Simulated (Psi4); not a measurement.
H3AlO2 (SMILES [OH][AlH][OH]), singlet, geometry from GFN2-xTB (such geometries of metal compounds can be far from the true shape).

Psi4 was given this input:
```
memory 2 GB

molecule mol {
0 1
  Al   -0.301916   -0.139718   -0.184085
  H    -1.487962   -0.688586   -0.907243
  O     0.062469    1.431574   -0.493919
  H     0.243804    2.337601   -0.695168
  O     0.471994   -1.184239    0.819793
  H     0.893354   -1.811357    1.388518
}

set basis pcseg-1
set reference rks

energy('pbe')
print_variables()
```

What is the computed total energy (PBE/pcseg-1 in Psi4)?

-394.427445 Ha

What number of basis functions does PBE/pcseg-1 give?

61

Give the dipole moment at the level PBE/pcseg-1.

1.21 D

What nuclear repulsion energy does PBE/pcseg-1 give?

103.1532 Eh
